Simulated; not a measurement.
Results of a calculation; reference values are marked as such.
Kinetic energies: the exact non-interacting value of the Kohn-Sham orbitals and orbital-free approximations, as 100 (|E| - |E exact|)/|E exact|, negative where the magnitude is too small. Species: O+ [He] 2s2 2p3; Mc [Rn] 5f14 6d10 7s2 7p3; Zn+ [Ar] 3d10 4s1; Zn2+ [Ar] 3d10; Po48+ [Kr]. Code: a radial shooting solver on a logarithmic mesh with Libxc functionals. Model: non-relativistic Kohn-Sham, PBE, spin-polarised, spherical densities, point nucleus. Every spin shell is full or empty, so the densities are truly spherical. Functionals are evaluated on that one density, not self-consistently.

exact (hartree): O+ 74.3334; Mc 43582.6; Zn+ 1777.61; Zn2+ 1776.95; Po48+ 19051.3
Thomas-Fermi: O+ -8.93; Mc -4.10; Zn+ -6.35; Zn2+ -6.35; Po48+ -5.03
TF + vW/9: O+ -0.19; Mc -0.62; Zn+ -0.87; Zn2+ -0.87; Po48+ -0.77
TF + vW/5: O+ +6.80; Mc +2.16; Zn+ +3.52; Zn2+ +3.52; Po48+ +2.63
APBEK: O+ +0.21; Mc +0.05; Zn+ -0.02; Zn2+ -0.02; Po48+ -0.02
revAPBEK: O+ +0.82; Mc +0.16; Zn+ +0.22; Zn2+ +0.22; Po48+ +0.14
Pearson: O+ -2.98; Mc -0.74; Zn+ -1.29; Zn2+ -1.30; Po48+ -0.98
DePristo-Kress: O+ -0.61; Mc -0.21; Zn+ -0.19; Zn2+ -0.20; Po48+ -0.23
Ernzerhof: O+ +1.20; Mc -0.45; Zn+ -0.48; Zn2+ -0.48; Po48+ -0.51

Cost: 5 timed runs behind this needed 0.15 to 0.54 s of wall time each (median 0.24 s), on one thread (processor not recorded).
